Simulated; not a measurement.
`C[SiH2][GeH2][F]` → `[F][GeH3]` + `C[SiH]` at 298.15 K and 1 bar (silylene formation by 1,1-elimination).

Calculated with an electronic-structure code (gas phase, PBE0-D4/def2-TZVP geometries, no zero-point term in ΔE). CBS: MP2 limit from def2 TZ/QZ plus the TZ coupled-cluster correction, frozen cores. This one scheme is used for every species. For Ge outer-core shells are correlated without core-valence functions, which leaves a few kJ/mol of doubt a bond. Scalar relativity is left out up to krypton. One conformer a species, not always the lowest.

| species | CCSD(T)/CBS energy (Eh) | H − E (kJ/mol) | S (J/(mol·K)) |
| --- | --- | --- | --- |
| `C[SiH2][GeH2][F]` | -2507.28809 | 211.3 | 365.3 |
| `[F][GeH3]` | -2177.72589 | 78.1 | 252.0 |
| `C[SiH]` | -329.46712 | 122.3 | 261.2 |

H − E and S are ideal-gas, rigid-rotor, harmonic terms from PBE0-D4/def2-TZVP, for one conformer and one mirror image of each species. 1 Eh = 2625.50 kJ/mol, R = 8.31446 J/(mol·K).

Problem. By hand: ΔE, ΔH, ΔS and ΔG.

Solution. ΔE = (-2177.72589) + (-329.46712) − (-2507.28809) = 0.09508 Eh = 249.6 kJ/mol. Δ(H − E) = 78.1 + 122.3 − 211.3 = -10.9, so ΔH = 238.7 kJ/mol. ΔS = 252.0 + 261.2 − 365.3 = 147.9 J/(mol·K). ΔG = 238.7 − 298.15 × (147.9)/1000 = 194.6 kJ/mol.

Problem. By hand: the equilibrium constant, and the temperature at which ΔG would vanish if ΔH and ΔS stayed fixed.

Solution. log₁₀ K = −ΔG/(RT ln 10) = -34.1. ΔG = 0 at ΔH/ΔS = 1614 K.

The number of gas molecules changes by +1, which sets the sign of ΔS. A doubt of 5 kJ/mol in ΔE shifts log₁₀ K by 0.9 here. Other conformers and mirror images would add mixing entropy, several J/(mol·K) or more a flexible species. Modes under 60 cm⁻¹, often nearly free rotors, make the harmonic entropy too high. These are equilibria of isolated gas molecules and say nothing of rates. Largest T1 diagnostic: 0.012 (customary marks: 0.02 for closed shells, 0.045 for open ones).

Wall times of runs on species here (5 to 11 atoms): PBE0-D4/def2-TZVP relaxation (3 runs), 8.5 to 41 s each; PBE0-D4/def2-TZVP vibrational analysis (3 runs), 24 s to 2.4 min each. They ran on 2 to 4 threads of Arm Neoverse V2 (where recorded). Some hosts were shared with other jobs. The program was a development build.
